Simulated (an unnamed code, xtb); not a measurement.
One start relaxed at several levels (xtb for GFN2-xTB, else the unnamed code in def2-TZVP; correlated levels with the program's default frozen cores; the unnamed code runs restricted): Zn2F2, start arrangement: linear.

```xyz
4

Zn    -0.3770    -0.7992    -0.8412
Zn     0.3770     0.7992     0.8412
F     -0.9302    -1.9717    -2.0754
F      0.9302     1.9717     2.0754
```
Charge 0, spin multiplicity 1.

MP2 started from a stationary point reached with PBE-D3(BJ)/def2-TZVP. The start has about D∞h symmetry, which a relaxation tends to keep; saddle points are then followed down their imaginary modes, and whether a run stops on one can hang on numerical noise. Bonds are judged by distance (1.2 times the sum of covalent radii, 1.32 for bridging hydrogen, 1.5 where pieces are held stiffly; atoms across a flat four-ring of two O, N, S or halogen bridges, and doubly bridged s-block atoms, are not joined).

| level | first stationary point | lowering from it (kcal/mol) | final structure | point group | F–Zn bonds (Å) | Zn–Zn bonds (Å) | lowest mode (cm⁻¹) | rough cost (core-s, shared machine) |
|---|---|---|---|---|---|---|---|---|
| GFN2-xTB | saddle of order 2, 59i, 58i cm⁻¹ (smaller imaginary values count as noise) | 1.5 | network as at the start; a trans-bent chain F–Zn–Zn–F | C2h | 1.718 | 2.296 | 29 | - |
| PBE-D3(BJ) | minimum | 0.0 | network as at the start; a linear chain F–Zn–Zn–F | D∞h | 1.776 | 2.329 | 76 | 80 |
| MP2 | minimum | 0.0 | network as at the start; a linear chain F–Zn–Zn–F | D∞h | 1.757 | 2.326 | 79 | 400 (from a pre-relaxed start) |

MP2: Frozen core orbitals: 12, fewer than the noble-gas cores hold.
